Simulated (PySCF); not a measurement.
PySCF input for C4H2Cl3F, SMILES C=C=C(Cl)C(F)(Cl)Cl, HF/def2-TZVP. The structure is a stationary point at B3LYP-D3(BJ)/def2-SVP. This is a generated structure with no PubChem entry under its InChIKey; it may be hypothetical. The values are those of a single conformer.

```python
import numpy as np
from pyscf import gto, scf, dft, lo
from pyscf.data import radii

mol = gto.M(
    atom='''
    C    -1.15128051    3.06854748   -0.00000001
    C    -0.47780146    1.95010560   -0.00000000
    C     0.19721478    0.82707009   -0.00000001
    Cl    1.94066258    0.78896649    0.00000000
    C    -0.49734626   -0.51670121   -0.00000000
    F    -1.82871993   -0.33503688   -0.00000000
    Cl   -0.06073629   -1.45531289    1.46800177
    Cl   -0.06073628   -1.45531291   -1.46800177
    H    -1.44623501    3.55470417    0.93724576
    H    -1.44623500    3.55470417   -0.93724579
    ''',
    basis='def2-TZVP',
    charge=0,
    spin=0,
    symmetry=True,
    max_memory=1600,
    verbose=4,
)
mf = scf.RHF(mol).density_fit(auxbasis='def2-universal-jkfit')
mf.conv_tol = 1e-10
mf.max_cycle = 100
mf.kernel()
mf.analyze()

# [left out here: the lines that compute and print the populations, bond orders and multipoles]
```

Program output:

```
[...]
MO #274 (A' #170), energy= 24.5515018177635 occ= 0
MO #275 (A" #105), energy= 26.0167002247785 occ= 0
MO #276 (A' #171), energy= 26.1849692789588 occ= 0
MO #277 (A' #172), energy= 26.5448135547017 occ= 0
MO #278 (A' #173), energy= 59.0655683310871 occ= 0
 ** Mulliken pop on meta-lowdin orthogonal AOs  **
 ** Mulliken pop  **
pop of  0 C 1s            1.99999
pop of  0 C 2s            1.00027
pop of  0 C 3s            0.00429
pop of  0 C 4s            0.00150
pop of  0 C 5s            0.00017
pop of  0 C 2px           1.00639
pop of  0 C 2py           1.04080
pop of  0 C 2pz           1.12885
pop of  0 C 3px           0.00438
pop of  0 C 3py           0.00611
pop of  0 C 3pz           0.00348
pop of  0 C 4px           0.00060
pop of  0 C 4py           0.00126
pop of  0 C 4pz           0.00118
pop of  0 C 3dxy          0.00325
pop of  0 C 3dyz          0.00101
pop of  0 C 3dz^2         0.00375
pop of  0 C 3dxz          0.00037
pop of  0 C 3dx2-y2       0.00250
pop of  0 C 4dxy          0.00004
pop of  0 C 4dyz          0.00028
pop of  0 C 4dz^2         0.00002
pop of  0 C 4dxz          0.00011
pop of  0 C 4dx2-y2       0.00007
pop of  0 C 4f-3          0.00016
pop of  0 C 4f-2          0.00051
pop of  0 C 4f-1          0.00095
pop of  0 C 4f+0          0.00010
pop of  0 C 4f+1          0.00039
pop of  0 C 4f+2          0.00014
pop of  0 C 4f+3          0.00042
pop of  1 C 1s            1.99999
pop of  1 C 2s            0.94026
pop of  1 C 3s            0.00677
pop of  1 C 4s            0.00074
pop of  1 C 5s            0.00036
pop of  1 C 2px           1.02159
pop of  1 C 2py           1.07504
pop of  1 C 2pz           0.88291
pop of  1 C 3px           0.00512
pop of  1 C 3py           0.00476
pop of  1 C 3pz           0.00504
pop of  1 C 4px           0.00031
pop of  1 C 4py           0.00055
pop of  1 C 4pz           0.00028
pop of  1 C 3dxy          0.00277
pop of  1 C 3dyz          0.00194
pop of  1 C 3dz^2         0.00127
pop of  1 C 3dxz          0.00044
pop of  1 C 3dx2-y2       0.00200
pop of  1 C 4dxy          0.00028
pop of  1 C 4dyz          0.00025
pop of  1 C 4dz^2         0.00006
pop of  1 C 4dxz          0.00010
pop of  1 C 4dx2-y2       0.00029
pop of  1 C 4f-3          0.00073
pop of  1 C 4f-2          0.00030
pop of  1 C 4f-1          0.00090
pop of  1 C 4f+0          0.00025
pop of  1 C 4f+1          0.00035
pop of  1 C 4f+2          0.00014
pop of  1 C 4f+3          0.00199
pop of  2 C 1s            1.99999
pop of  2 C 2s            0.95453
pop of  2 C 3s            0.00489
pop of  2 C 4s            0.00157
pop of  2 C 5s            0.00021
pop of  2 C 2px           0.89793
pop of  2 C 2py           1.01707
pop of  2 C 2pz           1.14226
pop of  2 C 3px           0.00437
pop of  2 C 3py           0.00446
pop of  2 C 3pz           0.00408
pop of  2 C 4px           0.00276
pop of  2 C 4py           0.00137
pop of  2 C 4pz           0.00076
pop of  2 C 3dxy          0.00377
pop of  2 C 3dyz          0.00181
pop of  2 C 3dz^2         0.00336
pop of  2 C 3dxz          0.00265
pop of  2 C 3dx2-y2       0.00312
pop of  2 C 4dxy          0.00038
pop of  2 C 4dyz          0.00024
pop of  2 C 4dz^2         0.00008
pop of  2 C 4dxz          0.00014
pop of  2 C 4dx2-y2       0.00054
pop of  2 C 4f-3          0.00041
pop of  2 C 4f-2          0.00006
pop of  2 C 4f-1          0.00065
pop of  2 C 4f+0          0.00071
pop of  2 C 4f+1          0.00086
pop of  2 C 4f+2          0.00011
pop of  2 C 4f+3          0.00160
pop of  3 Cl 1s           2.00000
pop of  3 Cl 2s           1.99994
pop of  3 Cl 3s           1.86257
pop of  3 Cl 4s           0.00277
pop of  3 Cl 5s           0.00009
pop of  3 Cl 2px          1.99998
pop of  3 Cl 2py          2.00000
pop of  3 Cl 2pz          2.00000
pop of  3 Cl 3px          1.20724
pop of  3 Cl 3py          1.97129
pop of  3 Cl 3pz          1.95989
pop of  3 Cl 4px          0.00455
pop of  3 Cl 4py          0.00241
pop of  3 Cl 4pz          0.00189
pop of  3 Cl 5px          0.00015
pop of  3 Cl 5py          0.00024
pop of  3 Cl 5pz          0.00025
pop of  3 Cl 6px          0.00023
pop of  3 Cl 6py          0.00015
pop of  3 Cl 6pz          0.00010
pop of  3 Cl 3dxy         0.00116
pop of  3 Cl 3dyz         0.00021
pop of  3 Cl 3dz^2        0.00374
pop of  3 Cl 3dxz         0.00321
pop of  3 Cl 3dx2-y2      0.01108
pop of  3 Cl 4dxy         0.00058
pop of  3 Cl 4dyz         0.00003
pop of  3 Cl 4dz^2        0.00002
pop of  3 Cl 4dxz         0.00007
pop of  3 Cl 4dx2-y2      0.00010
pop of  3 Cl 4f-3         0.00023
pop of  3 Cl 4f-2         0.00002
pop of  3 Cl 4f-1         0.00002
pop of  3 Cl 4f+0         0.00012
pop of  3 Cl 4f+1         0.00030
pop of  3 Cl 4f+2         0.00017
pop of  3 Cl 4f+3         0.00048
pop of  4 C 1s            1.99999
pop of  4 C 2s            0.99069
pop of  4 C 3s            0.00630
pop of  4 C 4s            0.00232
pop of  4 C 5s            0.00018
pop of  4 C 2px           0.71149
pop of  4 C 2py           0.95509
pop of  4 C 2pz           0.85748
pop of  4 C 3px           0.00798
pop of  4 C 3py           0.00478
pop of  4 C 3pz           0.00422
pop of  4 C 4px           0.00074
pop of  4 C 4py           0.00156
pop of  4 C 4pz           0.00315
pop of  4 C 3dxy          0.00629
pop of  4 C 3dyz          0.00701
pop of  4 C 3dz^2         0.00589
pop of  4 C 3dxz          0.00652
pop of  4 C 3dx2-y2       0.00412
pop of  4 C 4dxy          0.00028
pop of  4 C 4dyz          0.00007
pop of  4 C 4dz^2         0.00027
pop of  4 C 4dxz          0.00013
pop of  4 C 4dx2-y2       0.00086
pop of  4 C 4f-3          0.00046
pop of  4 C 4f-2          0.00017
pop of  4 C 4f-1          0.00153
pop of  4 C 4f+0          0.00031
pop of  4 C 4f+1          0.00040
pop of  4 C 4f+2          0.00039
pop of  4 C 4f+3          0.00094
pop of  5 F 1s            1.99999
pop of  5 F 2s            1.83630
pop of  5 F 3s            0.00406
pop of  5 F 4s            0.00072
pop of  5 F 5s            0.00003
pop of  5 F 2px           1.53525
pop of  5 F 2py           1.94931
pop of  5 F 2pz           1.95178
pop of  5 F 3px           0.00122
pop of  5 F 3py           0.00396
pop of  5 F 3pz           0.00357
pop of  5 F 4px           0.00116
pop of  5 F 4py           0.00096
pop of  5 F 4pz           0.00094
pop of  5 F 3dxy          0.00176
pop of  5 F 3dyz          0.00009
pop of  5 F 3dz^2         0.00151
pop of  5 F 3dxz          0.00163
pop of  5 F 3dx2-y2       0.00404
pop of  5 F 4dxy          0.00020
pop of  5 F 4dyz          0.00002
pop of  5 F 4dz^2         0.00015
pop of  5 F 4dxz          0.00020
pop of  5 F 4dx2-y2       0.00037
pop of  5 F 4f-3          0.00009
pop of  5 F 4f-2          0.00001
pop of  5 F 4f-1          0.00001
pop of  5 F 4f+0          0.00003
pop of  5 F 4f+1          0.00010
pop of  5 F 4f+2          0.00005
pop of  5 F 4f+3          0.00014
pop of  6 Cl 1s           2.00000
pop of  6 Cl 2s           1.99994
pop of  6 Cl 3s           1.88420
pop of  6 Cl 4s           0.00282
pop of  6 Cl 5s           0.00010
pop of  6 Cl 2px          2.00000
pop of  6 Cl 2py          1.99999
pop of  6 Cl 2pz          1.99999
pop of  6 Cl 3px          1.92791
pop of  6 Cl 3py          1.77341
pop of  6 Cl 3pz          1.45613
pop of  6 Cl 4px          0.00215
pop of  6 Cl 4py          0.00262
pop of  6 Cl 4pz          0.00351
pop of  6 Cl 5px          0.00018
pop of  6 Cl 5py          0.00021
pop of  6 Cl 5pz          0.00021
pop of  6 Cl 6px          0.00018
pop of  6 Cl 6py          0.00018
pop of  6 Cl 6pz          0.00022
pop of  6 Cl 3dxy         0.00103
pop of  6 Cl 3dyz         0.00852
pop of  6 Cl 3dz^2        0.00480
pop of  6 Cl 3dxz         0.00252
pop of  6 Cl 3dx2-y2      0.00110
pop of  6 Cl 4dxy         0.00015
pop of  6 Cl 4dyz         0.00010
pop of  6 Cl 4dz^2        0.00027
pop of  6 Cl 4dxz         0.00030
pop of  6 Cl 4dx2-y2      0.00013
pop of  6 Cl 4f-3         0.00004
pop of  6 Cl 4f-2         0.00025
pop of  6 Cl 4f-1         0.00055
pop of  6 Cl 4f+0         0.00022
pop of  6 Cl 4f+1         0.00023
pop of  6 Cl 4f+2         0.00022
pop of  6 Cl 4f+3         0.00004
pop of  7 Cl 1s           2.00000
pop of  7 Cl 2s           1.99994
pop of  7 Cl 3s           1.88420
pop of  7 Cl 4s           0.00282
pop of  7 Cl 5s           0.00010
pop of  7 Cl 2px          2.00000
pop of  7 Cl 2py          1.99999
pop of  7 Cl 2pz          1.99999
pop of  7 Cl 3px          1.92791
pop of  7 Cl 3py          1.77341
pop of  7 Cl 3pz          1.45613
pop of  7 Cl 4px          0.00215
pop of  7 Cl 4py          0.00262
pop of  7 Cl 4pz          0.00351
pop of  7 Cl 5px          0.00018
pop of  7 Cl 5py          0.00021
pop of  7 Cl 5pz          0.00021
pop of  7 Cl 6px          0.00018
pop of  7 Cl 6py          0.00018
pop of  7 Cl 6pz          0.00022
pop of  7 Cl 3dxy         0.00103
pop of  7 Cl 3dyz         0.00852
pop of  7 Cl 3dz^2        0.00480
pop of  7 Cl 3dxz         0.00252
pop of  7 Cl 3dx2-y2      0.00110
pop of  7 Cl 4dxy         0.00015
pop of  7 Cl 4dyz         0.00010
pop of  7 Cl 4dz^2        0.00027
pop of  7 Cl 4dxz         0.00030
pop of  7 Cl 4dx2-y2      0.00013
pop of  7 Cl 4f-3         0.00004
pop of  7 Cl 4f-2         0.00025
pop of  7 Cl 4f-1         0.00055
pop of  7 Cl 4f+0         0.00022
pop of  7 Cl 4f+1         0.00023
pop of  7 Cl 4f+2         0.00022
pop of  7 Cl 4f+3         0.00004
pop of  8 H 1s            0.84251
pop of  8 H 2s            0.00689
pop of  8 H 3s            0.00242
pop of  8 H 2px           0.00021
pop of  8 H 2py           0.00039
pop of  8 H 2pz           0.00099
pop of  9 H 1s            0.84251
pop of  9 H 2s            0.00689
pop of  9 H 3s            0.00242
pop of  9 H 2px           0.00021
pop of  9 H 2py           0.00039
pop of  9 H 2pz           0.00099
 [note: PySCF takes these on meta-Lowdin orbitals]
 ** Mulliken atomic charges  **
charge of    0C =     -0.21333
charge of    1C =      0.04222
charge of    2C =     -0.05676
charge of    3Cl =     -0.03527
charge of    4C =      0.41839
charge of    5F =     -0.29965
charge of    6Cl =     -0.07439
charge of    7Cl =     -0.07439
charge of    8H =      0.14660
charge of    9H =      0.14660
Dipole moment(X, Y, Z, Debye): -0.83005,  2.58762, -0.00000
Mulliken charges [-0.2315  0.0942 -0.1448 -0.0689  0.402  -0.2127 -0.0901 -0.0901  0.1709
  0.1709] spin [0. 0. 0. 0. 0. 0. 0. 0. 0. 0.]
lowdin charges [-0.1352 -0.0644 -0.4882  0.399  -0.8284  0.1489  0.3401  0.3401  0.1441
  0.1441] spin [0. 0. 0. 0. 0. 0. 0. 0. 0. 0.]
meta_lowdin charges [-0.2133  0.0422 -0.0568 -0.0353  0.4184 -0.2997 -0.0744 -0.0744  0.1466
  0.1466] spin [0. 0. 0. 0. 0. 0. 0. 0. 0. 0.]
IAO charges [-0.2736  0.0478 -0.0813 -0.0148  0.3966 -0.3091 -0.0589 -0.0589  0.1761
  0.1761] spin [0. 0. 0. 0. 0. 0. 0. 0. 0. 0.]
bond order C1-C2: Mayer 1.945, Wiberg (Lowdin) 2.160
bond order C1-C3: Mayer -0.040, Wiberg (Lowdin) 0.306
bond order C2-C3: Mayer 1.769, Wiberg (Lowdin) 1.961
bond order C2-Cl4: Mayer -0.067, Wiberg (Lowdin) 0.194
bond order C3-Cl4: Mayer 1.154, Wiberg (Lowdin) 1.605
bond order C2-C5: Mayer 0.011, Wiberg (Lowdin) 0.226
bond order C3-C5: Mayer 1.036, Wiberg (Lowdin) 1.174
bond order Cl4-C5: Mayer 0.024, Wiberg (Lowdin) 0.120
bond order C3-F6: Mayer -0.024, Wiberg (Lowdin) 0.100
bond order C5-F6: Mayer 1.023, Wiberg (Lowdin) 1.707
bond order C3-Cl7: Mayer 0.010, Wiberg (Lowdin) 0.134
bond order C5-Cl7: Mayer 1.073, Wiberg (Lowdin) 1.580
bond order C3-Cl8: Mayer 0.010, Wiberg (Lowdin) 0.134
bond order C5-Cl8: Mayer 1.073, Wiberg (Lowdin) 1.580
bond order C1-H9: Mayer 0.942, Wiberg (Lowdin) 0.871
bond order C2-H9: Mayer 0.000, Wiberg (Lowdin) 0.127
bond order C1-H10: Mayer 0.942, Wiberg (Lowdin) 0.871
bond order C2-H10: Mayer 0.000, Wiberg (Lowdin) 0.127
dipole / D [-0.8301  2.5876 -0.    ] traceless quadrupole (Buckingham) / D A [[-5.8154 -8.2394  0.    ]
 [-8.2394  8.1854 -0.    ]
 [ 0.     -0.     -2.37  ]]
ESP charges [-0.6194  0.2882 -0.0831 -0.0411 -0.0884 -0.0455  0.0162  0.0162  0.2784
  0.2784]
```

The run converged.

Cost: around 7 core-seconds (rough).
